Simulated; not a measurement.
All-electron atom: Mn3+ in [Ne] 3p6 3d4 4s2 (not the ground configuration). All-electron calculation, scalar-relativistic Kohn-Sham, PW91, spin-polarised, spherical densities, finite nucleus; open shells are filled with parallel spins first; Fermi nuclear charge, rms radius 3.7057 fm. Program: a radial shooting solver on a logarithmic mesh with Libxc functionals.

X-ray form factor f0, the Fourier transform of the density (f0(0) = 22):

| sin(theta)/lambda (1/angstrom) | f0 (electrons) |
|---|---|
| 0.05 | 21.634 |
| 0.1 | 20.642 |
| 0.15 | 19.273 |
| 0.2 | 17.783 |
| 0.25 | 16.342 |
| 0.3 | 15.018 |
| 0.4 | 12.734 |
| 0.5 | 10.872 |
| 0.6 | 9.402 |
| 0.8 | 7.481 |
| 1 | 6.371 |
| 1.25 | 5.351 |
| 1.5 | 4.434 |
| 2 | 2.942 |

Time and hardware: the calculation behind this took 0.24 s (wall time) on one thread (processor not recorded).
